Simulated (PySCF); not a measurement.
PySCF input (TPSS/def2-TZVPD):

```python
from pyscf import gto, scf, dft

mol = gto.M(
    atom='''
    F    -1.06983530   -0.20220814    0.03222829
    C    -0.02402531    0.42395307   -0.00257683
    F     1.08585217   -0.08042724   -0.03051041
    ''',
    basis='def2-tzvpd',
    charge=1,
    spin=1,
    verbose=4,
)

mf = dft.UKS(mol, xc='tpss').density_fit(auxbasis='def2-universal-jkfit')
mf.grids.level = 3
mf.conv_tol = 1e-9
mf.max_cycle = 100
mf.max_memory = 1500
mf.kernel()
if not mf.converged:
    mf = mf.newton()
    mf.kernel(mf.make_rdm1())
for _ in range(2):
    mo, _, stable, _ = mf.stability(return_status=True)
    if stable:
        break
    mf.kernel(mf.make_rdm1(mo, mf.mo_occ))
mf.analyze()
```

Output:

```
PySCF version 2.14.0

[INPUT] verbose = 4
[INPUT] num. atoms = 3
[INPUT] num. electrons = 23
[INPUT] charge = 1
[INPUT] spin (= nelec alpha-beta = 2S) = 1
[INPUT] symmetry False subgroup None
[INPUT] Mole.unit = angstrom
[INPUT] Symbol           X                Y                Z      unit          X                Y                Z       unit  Magmom
[INPUT]  1 F     -1.069835300000  -0.202208140000   0.032228290000 AA   -2.021695715392  -0.382118004758   0.060902641563 Bohr   0.0
[INPUT]  2 C     -0.024025310000   0.423953070000  -0.002576830000 AA   -0.045401255958   0.801155191969  -0.004869502970 Bohr   0.0
[INPUT]  3 F      1.085852170000  -0.080427240000  -0.030510410000 AA    2.051963213065  -0.151985456555  -0.057656318848 Bohr   0.0

nuclear repulsion = 66.7109352239204
number of shells = 41
number of NR pGTOs = 162
number of NR cGTOs = 117
basis = def2-tzvpd
ecp = {}

******** <class 'pyscf.df.df_jk.DFUKS'> ********
method = DFUKS
initial guess = minao
damping factor = 0
level_shift factor = 0
DIIS = <class 'pyscf.scf.diis.CDIIS'>
diis_start_cycle = 1
diis_space = 8
diis_damp = 0
SCF conv_tol = 1e-09
SCF conv_tol_grad = None
SCF max_cycles = 100
direct_scf = False
number electrons alpha = 12  beta = 11
XC library pyscf.dft.libxc version 7.1.2
    S. Lehtola, C. Steigemann, M. J. T. Oliveira, and M. A. L. Marques,  SoftwareX 7, 1–5 (2018)
XC functionals = tpss
    J. Tao, J. P. Perdew, V. N. Staroverov, and G. E. Scuseria,  Phys. Rev. Lett. 91, 146401 (2003)
    J. P. Perdew, J. Tao, V. N. Staroverov, and G. E. Scuseria,  J. Chem. Phys. 120, 6898 (2004)
    J. Tao, J. P. Perdew, V. N. Staroverov, and G. E. Scuseria,  Phys. Rev. Lett. 91, 146401 (2003)
    J. P. Perdew, J. Tao, V. N. Staroverov, and G. E. Scuseria,  J. Chem. Phys. 120, 6898 (2004)
radial grids:
    Treutler-Ahlrichs [JCP 102, 346 (1995); DOI:10.1063/1.469408] (M4) radial grids

becke partition: Becke, JCP 88, 2547 (1988); DOI:10.1063/1.454033
pruning grids: <function nwchem_prune>
grids dens level: 3
symmetrized grids: False
atomic radii adjust function: <function treutler_atomic_radii_adjust>
small_rho_cutoff = 0
Set gradient conv threshold to 3.16228e-05
tot grids = 42648
init E= -238.394833214178
  alpha nocc = 12  HOMO = -0.226352899580597  LUMO = -0.0791531312555591
  beta  nocc = 11  HOMO = -0.467086581309954  LUMO = -0.226352899580597

WARN: HOMO -0.226352899580597 >= LUMO -0.226352899580597

cycle= 1 E= -237.322464010171  delta_E= 1.07  |g|= 0.478  |ddm|= 1.05
[...]
  beta  nocc = 11  HOMO = -0.771149924681636  LUMO = -0.520787178192538
  HOMO = -0.641110453718  LUMO = -0.520787178193  gap/eV = 3.27416
Extra cycle  E= -237.421888102292  delta_E= 1.71e-13  |g|= 1.07e-06  |ddm|= 1.02e-06
converged SCF energy = -237.421888102292  <S^2> = 0.75349643  2S+1 = 2.0034934
uhf_internal: lowest eigs of H = [1.11042115 1.14707785 1.15892126]
<class 'pyscf.df.df_jk.DFUKS'> wavefunction is stable in the internal stability analysis
**** SCF Summaries ****
Total Energy =                        -237.421888102292371
Nuclear Repulsion Energy =              66.710935223920387
One-electron Energy =                 -452.157505734114864
Two-electron Energy =                  148.024682407902105
Two-electron Coulomb Energy =          173.996283936756384
DFT Exchange-Correlation Energy =      -25.971601528854272
HOMO-LUMO gap [eV] =                     3.274163097512206
**** MO energy ****
                             alpha | beta                alpha | beta
MO #1   energy= -24.8755374582251  | -24.8710539423622  occ= 1 | 1
MO #2   energy= -24.8755327839748  | -24.8710493161499  occ= 1 | 1
MO #3   energy= -10.6105999000997  | -10.5937009532324  occ= 1 | 1
MO #4   energy= -1.65572820864211  | -1.64672499631473  occ= 1 | 1
MO #5   energy= -1.60095347460006  | -1.59230297860539  occ= 1 | 1
MO #6   energy= -1.01097362274781  | -0.996155140253464 occ= 1 | 1
MO #7   energy= -0.93972711413446  | -0.927287108162137 occ= 1 | 1
MO #8   energy= -0.886808443315599 | -0.876195612050431 occ= 1 | 1
MO #9   energy= -0.885017244547542 | -0.850984903612051 occ= 1 | 1
MO #10  energy= -0.794607907528643 | -0.793966741443126 occ= 1 | 1
MO #11  energy= -0.780347685495984 | -0.771149924681636 occ= 1 | 1
MO #12  energy= -0.641110453717928 | -0.520787178192538 occ= 1 | 0
MO #13  energy= -0.475121055063408 | -0.432382727432245 occ= 0 | 0
MO #14  energy= -0.224379380257236 | -0.208458747888471 occ= 0 | 0
MO #15  energy= -0.151997445126442 | -0.139404171162637 occ= 0 | 0
MO #16  energy= -0.140072551797587 | -0.122454459315794 occ= 0 | 0
MO #17  energy= -0.125661255304648 | -0.119188552384573 occ= 0 | 0
MO #18  energy= -0.115418559476675 | -0.105017016969696 occ= 0 | 0
MO #19  energy= -0.0627942762741378 | -0.0572788204130721 occ= 0 | 0
MO #20  energy= -0.0614526507046993 | -0.0533517575449219 occ= 0 | 0
MO #21  energy= -0.051479699516824 | -0.0496151814685038 occ= 0 | 0
MO #22  energy= -0.0363441302550743 | -0.0200546548042766 occ= 0 | 0
MO #23  energy= -0.0352922213466862 | -0.0166097486309422 occ= 0 | 0
MO #24  energy= -0.0197834609520536 | -0.00551223646333464 occ= 0 | 0
MO #25  energy= 0.0531630915747776 | 0.0570610017760309 occ= 0 | 0
MO #26  energy= 0.0794733063822505 | 0.0934483205383878 occ= 0 | 0
MO #27  energy= 0.0993417171930854 | 0.106093194120181  occ= 0 | 0
MO #28  energy= 0.0996822699237619 | 0.112709460976002  occ= 0 | 0
MO #29  energy= 0.104425195758173  | 0.123848204970009  occ= 0 | 0
MO #30  energy= 0.119120728010748  | 0.127035922058607  occ= 0 | 0
MO #31  energy= 0.134677469618491  | 0.141093035741678  occ= 0 | 0
MO #32  energy= 0.184154741377583  | 0.18729591723861   occ= 0 | 0
MO #33  energy= 0.184213747962551  | 0.190737058559352  occ= 0 | 0
MO #34  energy= 0.238279321723166  | 0.245017842173397  occ= 0 | 0
MO #35  energy= 0.285136562052358  | 0.293126018357906  occ= 0 | 0
MO #36  energy= 0.308715788023696  | 0.310733038830089  occ= 0 | 0
MO #37  energy= 0.318724580997045  | 0.321448352085865  occ= 0 | 0
MO #38  energy= 0.358658304970287  | 0.36393134277937   occ= 0 | 0
MO #39  energy= 0.363898006546116  | 0.369014673331952  occ= 0 | 0
MO #40  energy= 0.369866765808565  | 0.384624688153255  occ= 0 | 0
MO #41  energy= 0.408624654175888  | 0.409907220406062  occ= 0 | 0
MO #42  energy= 0.492745536545825  | 0.501701422269616  occ= 0 | 0
MO #43  energy= 0.494323377938873  | 0.514429833603191  occ= 0 | 0
MO #44  energy= 0.505692791687048  | 0.528284182435158  occ= 0 | 0
MO #45  energy= 0.556449308742195  | 0.56426700611966   occ= 0 | 0
MO #46  energy= 0.58570201335986   | 0.61081593041181   occ= 0 | 0
MO #47  energy= 0.678810280282413  | 0.688070104580841  occ= 0 | 0
MO #48  energy= 0.693085972038046  | 0.710242377833371  occ= 0 | 0
MO #49  energy= 0.702598074924127  | 0.710405314124315  occ= 0 | 0
MO #50  energy= 0.716115742688364  | 0.727651824917951  occ= 0 | 0
MO #51  energy= 0.808657959162772  | 0.812852881499759  occ= 0 | 0
MO #52  energy= 0.818907371775219  | 0.824339185058756  occ= 0 | 0
MO #53  energy= 0.841371441248795  | 0.851099450172509  occ= 0 | 0
MO #54  energy= 0.867055604625601  | 0.880450663672455  occ= 0 | 0
MO #55  energy= 0.949831491755887  | 0.983198032028671  occ= 0 | 0
MO #56  energy= 1.03827641981539   | 1.06233259471637   occ= 0 | 0
MO #57  energy= 1.22361338866293   | 1.267347041465     occ= 0 | 0
MO #58  energy= 1.24137824002098   | 1.28716766155367   occ= 0 | 0
MO #59  energy= 1.6874272713677    | 1.69481499380984   occ= 0 | 0
MO #60  energy= 1.68851403659992   | 1.69879938496317   occ= 0 | 0
MO #61  energy= 1.71886494080381   | 1.7255321789449    occ= 0 | 0
MO #62  energy= 1.73186339218903   | 1.74613713371281   occ= 0 | 0
MO #63  energy= 1.7794554201145    | 1.79932862901902   occ= 0 | 0
MO #64  energy= 1.88494332096989   | 1.9004209384945    occ= 0 | 0
MO #65  energy= 1.88827777663176   | 1.90210576114328   occ= 0 | 0
MO #66  energy= 1.93908489773853   | 1.95364993283205   occ= 0 | 0
MO #67  energy= 2.05508648481274   | 2.0643272880034    occ= 0 | 0
MO #68  energy= 2.17215599471465   | 2.19826744384878   occ= 0 | 0
MO #69  energy= 2.30522083515063   | 2.31997016223133   occ= 0 | 0
MO #70  energy= 2.31227461094268   | 2.33970168260043   occ= 0 | 0
MO #71  energy= 2.41635780607491   | 2.44376869221506   occ= 0 | 0
MO #72  energy= 2.59108026579435   | 2.60752145614529   occ= 0 | 0
MO #73  energy= 2.62825046592359   | 2.69243201874008   occ= 0 | 0
MO #74  energy= 2.65910927350266   | 2.71056399263002   occ= 0 | 0
MO #75  energy= 2.69951887769708   | 2.71316193970245   occ= 0 | 0
MO #76  energy= 2.78517002326726   | 2.82701731996085   occ= 0 | 0
MO #77  energy= 2.82962840410535   | 2.84096009307234   occ= 0 | 0
MO #78  energy= 2.83406578745785   | 2.85310683981601   occ= 0 | 0
MO #79  energy= 2.89263666794832   | 2.93304783274113   occ= 0 | 0
MO #80  energy= 2.91856423929017   | 2.96052824593409   occ= 0 | 0
MO #81  energy= 3.12824118506938   | 3.15641941412277   occ= 0 | 0
MO #82  energy= 3.30983954822604   | 3.32892529565342   occ= 0 | 0
MO #83  energy= 3.44257611081086   | 3.45654497603827   occ= 0 | 0
MO #84  energy= 3.45141292176854   | 3.47246577152406   occ= 0 | 0
MO #85  energy= 3.48269787764381   | 3.49341157193479   occ= 0 | 0
MO #86  energy= 3.63078900447498   | 3.63931279833755   occ= 0 | 0
MO #87  energy= 3.83224460495024   | 3.85299625257545   occ= 0 | 0
MO #88  energy= 3.91192604095637   | 3.93593075406537   occ= 0 | 0
MO #89  energy= 4.659608820414     | 4.67578972831983   occ= 0 | 0
MO #90  energy= 4.97576683190088   | 4.99464306595741   occ= 0 | 0
MO #91  energy= 6.41950766691389   | 6.42524394798553   occ= 0 | 0
MO #92  energy= 6.42479486935411   | 6.43056560855284   occ= 0 | 0
MO #93  energy= 6.43277322578397   | 6.4409147583761    occ= 0 | 0
MO #94  energy= 6.4377858726031    | 6.44569161448906   occ= 0 | 0
MO #95  energy= 6.50532845411864   | 6.51754480281578   occ= 0 | 0
MO #96  energy= 6.60977166342779   | 6.62166931642904   occ= 0 | 0
MO #97  energy= 6.6606920387003    | 6.66657025480863   occ= 0 | 0
MO #98  energy= 6.6805279348138    | 6.68859000976224   occ= 0 | 0
MO #99  energy= 6.78744534251693   | 6.801955783226     occ= 0 | 0
MO #100 energy= 7.04182818422959   | 7.05681015496597   occ= 0 | 0
MO #101 energy= 7.05580550960356   | 7.06929822108434   occ= 0 | 0
MO #102 energy= 7.07907593316034   | 7.0889957698957    occ= 0 | 0
MO #103 energy= 7.30781589004706   | 7.32495326735821   occ= 0 | 0
MO #104 energy= 7.45385070361177   | 7.47181528882237   occ= 0 | 0
[...]
```
